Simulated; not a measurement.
A geometry optimisation was started from the structure below. Ge3H7 (intended: SMILES [GeH2][GeH2][GeH3]), torsions set: Ge1-Ge2-Ge3-H8 = 120 deg, H4-Ge1-Ge2-Ge3 = 90 deg.

```xyz
10

Ge     1.7656     1.6619     0.2757
Ge    -0.2873     0.4704    -0.4262
Ge    -0.9622    -1.5189     0.7277
H      2.8436     0.9585    -0.6180
H      1.7034     2.9585    -0.6099
H     -1.4780     1.4356    -0.4693
H     -0.1888     0.1118    -1.9084
H     -2.3196    -1.4216     1.3647
H     -0.0324    -1.9293     1.8324
H     -1.0444    -2.7270    -0.1687
```
Charge 0, spin multiplicity 2.

Method: PBE0/def2-TZVP, unrestricted.

After 21 energy evaluations the energy has fallen by 8.57 kcal/mol and the intended bonds are there. The end point (C1): first-order saddle, 71i cm⁻¹. The set torsions now read 119, 50°. The lowest imaginary mode moves mainly H8, H10, H9.
Pushed off the saddle, the structure relaxes by a further 0.56 kcal/mol and now the bonds are those of the previous point (now against before: another conformation, Ge–Ge–Ge–H torsions 55/60/180° against 1/50/119/121/176°). The end point (C1): minimum. The set torsions now read 60, 55°.

Final geometry:
```xyz
10

Ge     1.3751     1.7558     0.2347
Ge    -0.3897     0.4065    -0.7349
Ge    -0.8560    -1.5189     0.6637
H      2.6641     0.9541     0.5144
H      1.7300     3.0121    -0.5903
H     -1.6520     1.2795    -0.8586
H     -0.0045    -0.0634    -2.1546
H     -1.2932    -1.0582     2.0634
H      0.4059    -2.3857     0.8022
H     -1.9773    -2.3738     0.0504
```

At the end point <S²> = 0.75. Bonds are judged by distance (1.2 times the sum of covalent radii, 1.32 for bridging hydrogen, 1.5 where pieces are held stiffly; atoms across a flat four-ring of two O, N, S or halogen bridges, and doubly bridged s-block atoms, are not joined).
